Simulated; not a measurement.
Consider the redistribution: `BCS[SiH](F)Cl` + `BBO` → `B[SiH](F)Cl` + `BCSBO`.

Gas-phase electronic energies from the program, PBE0-D4/def2-TZVP geometries. CCSD(T)/CBS adds triple-zeta CCSD(T) − MP2 to the extrapolated MP2 energy (def2 sets, frozen cores). Functionals use def2-TZVPP. B3LYP here is the variant with VWN-RPA as its local correlation; programs differ in this. One conformer a species, not always the lowest. Close contacts that the SMILES don't draw, and that count in the energies: S···B 2.11 Å in `BCS[SiH](F)Cl`; S···B 2.14 Å in `BCSBO`.

| level | ΔE (kcal/mol) |
| --- | --- |
| PBE | -4.4 |
| B3LYP | -4.5 |
| HF/def2-TZVPP | -4.7 |
| CCSD/def2-TZVPP | -4.0 |

**Question.** What does CCSD(T)/CBS give? (Estimate.)

**Answer.** The program gave: -3.2 kcal/mol. The listed levels differ from it by -1.2, -1.3, -1.5, -0.8 kcal/mol.

Largest T1 diagnostic among the species: 0.014.

The D4 term adds +1.4 kcal/mol with B3LYP and +0.8 kcal/mol with PBE0; it sums over pairs of atoms, weighted by their polarisabilities, and B3LYP, whose exchange is more repulsive, gets the larger term.

CCSD(T)/CBS has its own doubt, a few kJ/mol and more with outer-core shells, so smaller differences from it don't rank the levels.

Wall times of runs on species here (7 to 11 atoms): PBE0-D4/def2-TZVPP single point (4 runs), 1.2 to 6 s each; PBE0-D4/def2-TZVP vibrational analysis (3 runs), 35 s to 4.2 min each. They ran on 2 to 4 threads of Arm Neoverse V1 or Arm Neoverse V2. The hosts were shared with other jobs. The program was a development build.
